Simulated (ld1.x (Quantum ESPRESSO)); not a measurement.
# Ra: TM pseudisation with LDA (PZ), scalar-relativistic reference atom.

radium, norm-conserving Troullier–Martins (Kleinman–Bylander form), made with ld1.x (Quantum ESPRESSO) 7.5 (LDA (PZ), scalar-relativistic). Core [Xe] 4f14 5d10 6s2, reference 6p6 6d1 7s1 7p0. Waves: 6p (bound): rc 3.60 bohr; 6d (bound): rc 3.70 bohr; 7s (bound): rc 3.75 bohr. Local part: the s channel. Core correction: none.

All-electron outer shells of the reference configuration (LDA (PZ), scalar-relativistic, ld1.x):

```
shell  level (eV)  outermost node (bohr)  outermost maximum (bohr)
   5d      -68.78                   0.46                      0.88
   6s      -34.70                   0.86                      1.51
   6p      -16.27                   0.98                      1.84
   7s       -3.28                   2.00                      4.05
   6d       -1.25                   1.22                      3.11
   7p       -1.04                   2.58                      5.89
```

Calculated quality:

```
Cutoffs needed           : 8 Ry and 15 Ry (the cutoffs (Ry, on a coarse ladder) from which the occupation-weighted sum of valence levels, in a spherical-Bessel basis at the reference potential, stays within 10 and 1 mRy of its value at 400 Ry)
Ghost test               : no extra level below or beside the all-electron valence levels (p, d, s, f tested) (spherical-Bessel basis up to 400 Ry, 20 bohr box)
Largest excitation error : -377 meV (all-electron minus pseudo) for 6p6 6d0 7s0 7p1, out of 7 test configurations
```

Generation and tests took about 2.5 s on one core of a shared server CPU.
